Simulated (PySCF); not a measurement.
Finite-field polarisability of Rn (radon, neutral)

[Rn], closed-shell 1S. Computed with PySCF 2.14 in x2c-TZVPPall with one added diffuse shell each of s, p, d, f type (12s8p7d4f, 99 functions), with the spin-free X2C one-electron Hamiltonian (Gaussian nucleus). Frozen: [Xe] 4f14 5d10. Energy changes in a uniform field (μhartree):

```tsv
axis	F (au)	HF	MP2	CCSD	CCSD(T)
x	0.0025	-101.316	-104.655	-104.556	-105.174
x	0.005	-405.372	-418.745	-418.351	-420.827
```

(1) Derive α along x at CCSD(T) from the two fields.

(2) And the mean polarisability at each level?

## Answers

(1) With ΔE = −αF²/2 − γF⁴/24, α = −(16 ΔE(F) − ΔE(2F))/(6F²) = 33.65 bohr³.

(2) HF 32.42, MP2 33.49, CCSD 33.45, CCSD(T) 33.65 bohr³. Reference: 35 ± 2 bohr³ (recommended; Schwerdtfeger and Nagle, table of static dipole polarizabilities (2023 update)).
